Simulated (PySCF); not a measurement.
Compound: C6H12N2.
Numbering: `[NH2:1][N:2]=[C:3]1[CH2:4][CH2:5][CH2:6][CH2:7][CH2:8]1`

Geometry (GFN2-xTB, Å), atoms numbered from 1 in this order:
```
atom  x, y, z in Å
N1     3.0175   -0.0783    0.5706
N2     2.0813    0.5638   -0.1735
C3     0.9099    0.1245   -0.3708
C4    -0.0365    1.0066   -1.1309
C5    -1.2843    1.2813   -0.2880
C6    -1.9357   -0.0298    0.1401
C7    -0.9467   -0.8816    0.9289
C8     0.2994   -1.1761    0.0893
H9     2.9306   -1.0857    0.6825
H10    3.9444    0.2140    0.2953
H11   -0.3333    0.5033   -2.0559
H12    0.4688    1.9372   -1.3878
H13   -0.9975    1.8514    0.5982
H14   -1.9922    1.8826   -0.8623
H15   -2.8160    0.1750    0.7533
H16   -2.2645   -0.5800   -0.7455
H17   -0.6486   -0.3460    1.8334
H18   -1.4166   -1.8204    1.2321
H19    1.0033   -1.7687    0.6775
H20    0.0117   -1.7625   -0.7893
```

NICS is the negative of the GIAO shielding at a point without a nucleus: at the ring centre (0) and 1 Å above and below it (1); zz is the component along the ring normal. Level: GIAO PBE0/pcSseg-1 (PySCF, non-relativistic, gas phase) on the GFN2-xTB geometry, one conformer.

Ring bond lengths (Å), with Mayer bond orders in brackets: C3–C4 1.501 (1.02), C4–C5 1.531 (1.02), C5–C6 1.525 (1.04), C6–C7 1.525 (1.04), C7–C8 1.531 (1.02), C8–C3 1.509 (0.98).

Q: What do the NICS probes read (ppm)?

A: 
```tsv
ring	type	NICS(0)	NICS(1), two faces	NICS(1)zz, two faces	rms pucker (Å)	centre to ring atoms, mean (Å)
C3–C4–C5–C6–C7–C8	6-membered carbocycle; formal bonds all single	-1.6	-1.5 / -2.8	3.8 / 1.6	0.24	1.46
```

Q: What can be read from them?

A: 
- C3–C4–C5–C6–C7–C8: mean NICS(1)zz 2.7 ppm, near zero. C4, C5, C6, C7, C8 have four or more neighbours, and the NICS criterion for π rings isn't applied.

Q: List the ring angles and the Hirshfeld charges of the ring atoms.

A: 
- C3–C4–C5–C6–C7–C8: C3 114.0° (+0.049 e), C4 109.9° (-0.079 e), C5 110.4° (-0.068 e), C6 110.4° (-0.070 e), C7 110.6° (-0.066 e), C8 109.3° (-0.076 e); sum 664.6° against 720° for a flat convex ring.

Q: How shielded are the nuclei of the rings and their hydrogens (means over atoms taken as equivalent)?

A: 
```tsv
atoms	environment	σ isotropic (ppm)	principal values of the symmetric part, first atom (ppm)
C3	C=N carbon	42.3	-50.4, 43.6, 133.9
C4	ring CH2 carbon	145.0	134.4, 142.3, 158.5
C5	ring CH2 carbon	154.5	151.1, 153.1, 159.3
C6	ring CH2 carbon	155.9	151.8, 156.2, 159.6
C7	ring CH2 carbon	156.1	151.9, 154.2, 162.4
C8	ring CH2 carbon	161.5	145.2, 156.0, 183.4
H11 (×2)	methylene hydrogen	29.55	26.9, 28.0, 34.3
H13 (×2)	methylene hydrogen	30.09	26.7, 28.6, 35.6
H15 (×2)	methylene hydrogen	30.15	25.2, 27.7, 36.8
H17 (×2)	methylene hydrogen	30.14	26.3, 29.0, 35.8
H19 (×2)	methylene hydrogen	29.70	24.0, 28.9, 34.5
```

Timing: the PBE0/pcSseg-1 NMR shielding run behind this (20 atoms in its input) took 70 s on one thread of Arm Neoverse N1, with a peak memory of 0.87 GiB. The host was shared with other jobs.
